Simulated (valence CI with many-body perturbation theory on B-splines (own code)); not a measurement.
No97+: calculated level list

Computed by configuration interaction combined with many-body perturbation theory (CI+MBPT): three valence electrons over a frozen Dirac-Fock core [He], a basis of 9 s, 9 p, 8 d, 6 f, 3 g, 1 h functions for each j, with the one-electron correlation potential Σ1 (screened to all orders), the two-electron term Σ2, the three-electron term Σ3, Breit, model QED; selected single and double excitations, second order for the rest, scaled by the run's own slope (own B-spline code, finite nucleus).

The last digits are not significant, and no measured levels were compared; by estimate large intervals hold to a few tenths of a per cent, small ones and those within an open d or f shell to about a per cent.

Levels 1 to 43 of 43, with energies above the lowest level, (2s^2 2p1/2) J=1/2. "Leading %" is the weight of the configuration and term that name the level; weights of strongly mixed levels are sums over their largest components and can fall short, so below about 35 % the name and the second component can differ from the true leading terms, or belong to a minority configuration. In the jj column 3d3/2^4 stands for four electrons in 3d with j = 3/2. Lifetimes count E1, E2, E3, M1 and M2 decay at the calculated energies, and are blank where another channel may lead or the interval is too uncertain; long ones can be off by a factor of two.

| No. | Configuration | Term | J | E (eV) | Leading % | Lifetime | Leading jj |
| --- | --- | --- | --- | --- | --- | --- | --- |
| 1 | 2s²2p | ²P° | 1/2 | 0 | 100 |  | 2s^2 2p1/2 (100 %) |
| 2 | 2s2p² | ⁴P | 1/2 | 486 | 46 | 17.0 ps | 2s 2p1/2^2 (100 %) |
| 3 | 2s²2p | ²P° | 3/2 | 6885 | 99 | 300 fs | 2s^2 2p3/2 (99 %) |
| 4 | 2s2p² | ⁴P | 3/2 | 7223 | 89 | 194 fs | 2s 2p1/2 2p3/2 (100 %) |
| 5 | 2s2p² | ²D | 5/2 | 7264 | 66 | 16.0 ps | 2s 2p1/2 2p3/2 (100 %) |
| 6 | 2s2p² | ²D | 3/2 | 7391 | 60 | 2.58 fs | 2s 2p1/2 2p3/2 (100 %) |
| 7 | 2s2p² | ²P | 1/2 | 7394 | 67 | 2.47 fs | 2s 2p1/2 2p3/2 (100 %) |
| 8 | 2p³ | ²P° | 3/2 | 7882 | 50 | 3.44 fs | 2p1/2^2 2p3/2 (99 %) |
| 9 | 2s2p² | ⁴P | 5/2 | 14131 | 66 | 10.4 fs | 2s 2p3/2^2 (100 %) |
| 10 | 2s2p² | ²S | 1/2 | 14307 | 67 | 3.22 fs | 2s 2p3/2^2 (100 %) |
| 11 | 2s2p² | ²P | 3/2 | 14308 | 57 | 1.66 fs | 2s 2p3/2^2 (100 %) |
| 12 | 2p³ | ⁴S° | 3/2 | 14682 | 56 | 1.69 fs | 2p1/2 2p3/2^2 (100 %) |
| 13 | 2p³ | ²D° | 5/2 | 14698 | 100 | 1.73 fs | 2p1/2 2p3/2^2 (100 %) |
| 14 | 2p³ | ²P° | 1/2 | 14798 | 100 | 1.64 fs | 2p1/2 2p3/2^2 (100 %) |
| 15 | 2p³ | ²P° | 3/2 | 21648 | 50 | 1.13 fs | 2p3/2^3 (100 %) |
| 16 | 2s²3s | ²S | 1/2 | 23693 | 98 | 620 as | 2s^2 3s (98 %) |
| 17 | 2s²3p | ²P° | 1/2 | 23842 | 97 | 15.4 fs | 2s^2 3p1/2 (97 %) |
| 18 | 2s2p3s | ⁴P° | 1/2 | 24012 | 86 | 682 as | 2s 2p1/2 3s (99 %) |
| 19 | 2s2p3s | ⁴P° | 3/2 | 24045 | 57 | 626 as | 2s 2p1/2 3s (100 %) |
| 20 | 2s2p3s | ²P° | 1/2 | 24106 | 96 | 731 as | 2s 2p1/2 3s (99 %) |
| 21 | 2s2p3p | ⁴D | 1/2 | 24135 | 72 | 1.07 fs | 2s 2p1/2 3p1/2 (100 %) |
| 22 | 2s2p3p | ⁴D | 3/2 | 24167 | 38 | 424 as | 2s 2p1/2 3p1/2 (100 %) |
| 23 | 2s2p3p | ⁴P | 1/2 | 24261 | 44 | 705 as | 2s 2p1/2 3p1/2 (99 %) |
| 24 | 2p²3s | ⁴P | 1/2 | 24574 | 44 | 754 as | 2p1/2^2 3s (98 %) |
| 25 | 2p²3p | ²P° | 1/2 | 24684 | 48 | 277 as | 2p1/2^2 3p1/2 (98 %) |
| 26 | 2s²3p | ²P° | 3/2 | 25877 | 99 | 10.3 fs | 2s^2 3p3/2 (99 %) |
| 27 | 2s²3d | ²D | 3/2 | 25959 | 98 | 133 as | 2s^2 3d3/2 (98 %) |
| 28 | 2s2p3p | ⁴P | 3/2 | 26195 | 32 | 2.06 fs | 2s 2p1/2 3p3/2 (100 %) |
| 29 | 2s2p3p | ²D | 5/2 | 26231 | 43 | 10.4 fs | 2s 2p1/2 3p3/2 (100 %) |
| 30 | 2s2p3p | ²D | 3/2 | 26241 | 42 | 947 as | 2s 2p1/2 3p3/2 (100 %) |
| 31 | 2s2p3p | ²P | 1/2 | 26245 | 45 | 567 as | 2s 2p1/2 3p3/2 (100 %) |
| 32 | 2s2p3d | ⁴F° | 3/2 | 26263 | 66 | 475 as | 2s 2p1/2 3d3/2 (100 %) |
| 33 | 2s2p3d | ²F° | 5/2 | 26299 | 39 | 883 as | 2s 2p1/2 3d3/2 (100 %) |
| 34 | 2s2p3d | ²P° | 3/2 | 26320 | 30 | 117 as | 2s 2p1/2 3d3/2 (100 %) |
| 35 | 2s2p3d | ⁴D° | 1/2 | 26325 | 51 | 108 as | 2s 2p1/2 3d3/2 (100 %) |
| 36 | 2s²3d | ²D | 5/2 | 26423 | 98 | 166 as | 2s^2 3d5/2 (98 %) |
| 37 | 2s2p3d | ⁴P° | 5/2 | 26732 | 32 | 166 as | 2s 2p1/2 3d5/2 (100 %) |
| 38 | 2p²3p | ²P° | 3/2 | 26734 | 33 | 611 as | 2p1/2^2 3p3/2 (88 %) |
| 39 | 2s2p3d | ²F° | 7/2 | 26767 | 43 | 168 as | 2s 2p1/2 3d5/2 (100 %) |
| 40 | 2s2p3d | ²F° | 5/2 | 26783 | 43 | 166 as | 2s 2p1/2 3d5/2 (100 %) |
| 41 | 2s2p3d | ²P° | 3/2 | 26796 | 35 | 180 as | 2s 2p1/2 3d5/2 (89 %) |
| 42 | 2p²3d | ²D | 3/2 | 26803 | 44 | 833 as | 2p1/2^2 3d3/2 (99 %) |
| 43 | 2p²3d | ²D | 5/2 | 27275 | 38 | 167 as | 2p1/2^2 3d5/2 (99 %) |

The ionisation energy to 2s² ¹S0 of the next ion comes out as 41189 eV (NIST: 41200 ± 400 eV (theoretical)). All 43 levels together are meant to be complete up to 27295 eV.

Timing: the calculation behind this took 10 s of wall time on one thread of Arm Neoverse V1. The host was shared with other jobs.
